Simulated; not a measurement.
A set of 12 reactions (group exchange), with CCSD(T)/CBS values in kJ/mol:

```csv
reaction,ΔE
`F[Si](F)([SiH3])Cl` + `BO` → `OB[Si](F)(F)Cl` + SiH₄,15.4
`F[SiH2]F` + `O=C([SiH3])OCO` → `O=C([SiH3])[SiH](F)F` + `OCO`,70.1
`F[SiH2][CH2][GeH3]` + `FC1C=N1` → `[GeH3][CH]1C=N1` + `FC[SiH2]F`,80.1
`CCB(O)OC` + `CF` → `COB(O)F` + `CCC`,-193.8
`FC(F)(Cl)C(F)(Cl)Cl` + `C[SiH3]` → `FC(F)(Cl)C[SiH3]` + `FC(Cl)Cl`,-26.6
`[F][Al]([F])[F]` + `C=C` → `C=[CH][Al]([F])[F]` + H–F,158.5
`N#CC1=CCCCC1` + `C[SiH3]` → `N#CC[SiH3]` + `C1=CCCCC1`,21.6
`C[B](C)[AlH2]` + `[NH2][GaH2]` → `[NH2][GaH][AlH2]` + `CBC`,-61.3
`CC(C)B(N)C(C)C` + BH₃ → `BC(C)C` + `CC(C)BN`,-9.0
`N=C([SiH3])[SeH]` + `[OH][AlH][OH]` → `[OH][Al]([OH])[SeH]` + `N=C[SiH3]`,-129.6
`[SiH3][AlH][SnH3]` + CH₄ → `[CH3][SnH3]` + `[AlH2][SiH3]`,73.4
`C=CCC[SiH3]` + `FCS` → `C=CCC(F)S` + `C[SiH3]`,-24.5
```

Gas-phase electronic energies from the program, PBE0-D4/def2-TZVP geometries. CBS: MP2 limit from def2 TZ/QZ plus the TZ coupled-cluster correction, frozen cores. This one scheme is used for every species. DFT in def2-TZVPP. B3LYP here is the variant with VWN-RPA as its local correlation; programs differ in this. def2 core potentials past Kr. For Ga, Ge, Se, Sn outer-core shells are correlated without core-valence functions, which leaves a few kJ/mol of doubt a bond. Scalar relativity is left out up to krypton. Each species was taken in one conformer, which may not be the lowest.

Problem. Give the mean, mean absolute and largest difference (level minus CCSD(T)/CBS, kJ/mol) for: PBE-D4, r2SCAN-D4, B3LYP-D4, ωB97M-V, B3LYP, HF/def2-TZVPP, MP2/def2-TZVPP, SCS-MP2/def2-TZVPP, HF/def2-QZVPP, MP2/def2-QZVPP, SCS-MP2/def2-QZVPP, HF/CBS(def2), MP2/CBS(def2), CCSD/CBS(def2). (Estimate.)

Solution. Computed: 
```
             level  mean  mean absolute  largest
            PBE-D4   2.2            6.2     17.2
         r2SCAN-D4   2.8            4.4     11.9
          B3LYP-D4   1.0            3.1     10.4
           ωB97M-V   0.3            2.4      3.4
             B3LYP  -1.8            5.0    -19.4
     HF/def2-TZVPP  -4.0            9.2    -20.1
    MP2/def2-TZVPP   1.5            3.7      9.1
SCS-MP2/def2-TZVPP   0.2            3.0     -7.0
     HF/def2-QZVPP  -3.7            9.6    -19.3
    MP2/def2-QZVPP   1.3            3.0      6.3
SCS-MP2/def2-QZVPP   0.0            2.5      6.5
      HF/CBS(def2)  -3.7            9.6     19.2
     MP2/CBS(def2)   1.1            2.5     -6.0
    CCSD/CBS(def2)  -1.3            2.1     -5.2
```

The largest T1 diagnostic in the set is 0.015, for `O=C([SiH3])OCO` (customary mark 0.02).

CCSD(T)/CBS is a level of theory with its own doubt, and the functionals carry their triple-zeta basis error, so these figures describe this set and don't rank the functionals.

Wall times of runs on species here (2 to 24 atoms): PBE-D4/def2-TZVPP single point (46 runs), 0.2 to 17 s each on 2 to 4 threads, plus one NVIDIA H100 GPU for 6 of the runs; r2SCAN-D4/def2-TZVPP single point (46 runs), 0.5 to 9.5 s each on 2 to 4 threads, plus one NVIDIA H100 GPU for 6 of the runs; MP2/def2-QZVPP single point (32 runs), 4.3 to 57 s each on 2 to 4 threads, plus one NVIDIA H100 GPU for 6 of the runs; PBE0-D4/def2-TZVP vibrational analysis (36 runs), 1.2 s to 5.3 min each on 2 to 4 threads, plus one NVIDIA H100 GPU for 2 of the runs. They ran on various AMD EPYC, Arm Neoverse and Intel Xeon processors (where recorded). Some hosts and some GPUs were shared, so the times are rough. The program was a development build.
